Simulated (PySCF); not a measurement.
Ligands exchanged one at a time, In SiH3-N(CH3)2. All species are isolated molecules in the gas phase. One relaxed conformer stands for each flexible species; it need not be the lowest. Strings in code marks are SMILES.

The four lowest singlet excitations (Tamm–Dancoff). Calculation: B3LYP-D3(BJ)/def2-TZVP // B3LYP-D3(BJ)/def2-SVP (PySCF 2.14.0). B3LYP has the VWN-RPA correlation part, as in Gaussian. Excitations are Tamm–Dancoff values on a coarser integration grid. The basis has no diffuse functions, so Rydberg states are missing or too high.

```csv
state,energy (eV),wavelength (nm),oscillator strength
S1,3.37,368,0.035
S2,3.37,367,0.035
S3,4.11,301,0.028
S4,4.34,286,0.079
```

### Question
Identify which member gives these states.
A) `C[N](C)[In]([N](C)C)[N](C)C`
B) `C[N](C)[In]([SiH3])[SiH3]` (C–N–In–Si torsion 1°)
C) `[SiH3][In]([SiH3])[SiH3]`
D) `C[N](C)[In]([SiH3])[N](C)C` (C–N–In–Si torsion 13°, Si–In–N–C torsion -166°)

### Answer
A, `C[N](C)[In]([N](C)C)[N](C)C`
